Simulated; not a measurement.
The bromine ion Br15+, configuration [Ar] 3d2. All-electron calculation, scalar-relativistic Kohn-Sham, BLYP, spin-polarised, spherical densities, finite nucleus; open shells are filled with parallel spins first; Fermi nuclear charge, rms radius 4.1629 fm. Program: a radial shooting solver on a logarithmic mesh with Libxc functionals.

Local quantities along the radius. ELF = 1/(1 + alpha^2) is the electron localisation function; alpha = (tau - tau_W)/tau_unif compares the Pauli kinetic energy density with that of the uniform gas (summed over spins); r v_xc is r times the local exchange-correlation potential of spin up (hartree bohr); -r V(r) is the screened charge that the Kohn-Sham potential of spin up presents (atomic units); 4 pi r^2 rho is in e/bohr. tau is taken from the large components.

| r (bohr) | ELF | alpha | r v_xc | -r V(r) | 4 pi r^2 rho |
|---|---|---|---|---|---|
| 0.001845 | 1.000 | 0.02010 | -0.1009 | 34.80 | 1.362 |
| 0.002346 | 1.000 | 0.02045 | -0.1141 | 34.74 | 2.091 |
| 0.003006 | 1.000 | 0.02126 | -0.1316 | 34.65 | 3.225 |
| 0.003852 | 0.999 | 0.02265 | -0.1535 | 34.54 | 4.909 |
| 0.004897 | 0.999 | 0.02475 | -0.1794 | 34.40 | 7.257 |
| 0.006275 | 0.999 | 0.02805 | -0.2117 | 34.22 | 10.64 |
| 0.008042 | 0.999 | 0.03315 | -0.2498 | 33.98 | 15.20 |
| 0.01022 | 0.998 | 0.04093 | -0.2921 | 33.70 | 20.76 |
| 0.0131 | 0.997 | 0.05418 | -0.3403 | 33.33 | 27.45 |
| 0.01679 | 0.994 | 0.07762 | -0.3911 | 32.88 | 34.37 |
| 0.02134 | 0.986 | 0.1204 | -0.4392 | 32.33 | 40.05 |
| 0.02735 | 0.957 | 0.2111 | -0.4830 | 31.66 | 43.32 |
| 0.03505 | 0.856 | 0.4106 | -0.5157 | 30.86 | 42.90 |
| 0.04455 | 0.605 | 0.8086 | -0.5355 | 29.94 | 39.66 |
| 0.05709 | 0.347 | 1.373 | -0.5513 | 28.85 | 36.52 |
| 0.07316 | 0.326 | 1.438 | -0.5932 | 27.61 | 37.75 |
| 0.093 | 0.530 | 0.9417 | -0.7007 | 26.32 | 44.16 |
| 0.1192 | 0.756 | 0.5688 | -0.8176 | 24.89 | 50.85 |
| 0.1527 | 0.815 | 0.4769 | -0.8747 | 23.37 | 48.86 |
| 0.1942 | 0.651 | 0.7315 | -0.8548 | 21.89 | 36.70 |
| 0.2488 | 0.232 | 1.820 | -0.7935 | 20.39 | 23.67 |
| 0.3188 | 0.260 | 1.689 | -0.8479 | 19.02 | 21.16 |
| 0.4053 | 0.692 | 0.6676 | -1.034 | 17.90 | 24.71 |
| 0.5194 | 0.843 | 0.4321 | -1.061 | 16.88 | 21.84 |
| 0.6656 | 0.782 | 0.5282 | -0.9086 | 16.16 | 11.54 |
| 0.8461 | 0.477 | 1.048 | -0.6601 | 15.71 | 3.471 |
| 1.084 | 0.072 | 3.602 | -0.4931 | 15.50 | 0.4936 |
| 1.389 | 0.002 | 22.77 | -0.8529 | 15.85 | 0.02986 |
| 1.766 | 0.000 | 277.4 | -0.1921 | 15.19 | 0.0006937 |

On this mesh the ELF has minima near r = 0.064, 0.28 bohr, which separate the shells, and maxima near 0.15 (0.81), 0.52 (0.84).

Time and hardware: the calculation behind this needed 0.21 s on one thread (processor not recorded).
